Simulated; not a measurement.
Task: Species: Pu. Configuration: [Rn] 5f6 7s2 (the NIST ground configuration). Calculated with a radial shooting solver on a logarithmic mesh with Libxc functionals: Dirac Kohn-Sham, exchange-only B88, spin-unpolarised, spherical densities, finite nucleus; open shells fill j = l - 1/2 first; Fermi nuclear charge, rms radius 5.8948 fm.

Spin-orbit splittings of the eigenvalues, e(l+1/2) - e(l-1/2), with zeta = 2 splitting/(2l+1) and mean radii in bohr:

| shell | occ. | splitting (eV) | zeta (eV) | <r> j=l-1/2 | <r> j=l+1/2 |
|---|---|---|---|---|---|
| 2p | 6 | 4262 | 2841 | 0.04413 | 0.05463 |
| 3p | 6 | ? | ? | 0.1336 | 0.1525 |
| 3d | 10 | 198.0 | 79.21 | 0.1313 | 0.1369 |
| 4p | 6 | 260.3 | 173.5 | 0.3070 | 0.3440 |
| 4d | 10 | 47.55 | 19.02 | 0.3398 | 0.3508 |
| 4f | 14 | 12.62 | 3.606 | 0.3380 | 0.3433 |
| 5p | 6 | 63.22 | 42.14 | 0.6641 | 0.7438 |
| 5d | 10 | 9.388 | 3.755 | 0.8287 | 0.8570 |
| 5f | 6 | 0.9801 | 0.2800 | 1.450 | 1.561 |
| 6p | 6 | 9.778 | 6.519 | 1.599 | 1.866 |

Estimate the 3p splitting.

Result: 987.5 eV (zeta = 658.3 eV).

Timing: the run behind this took 0.29 s on one thread (processor not recorded).
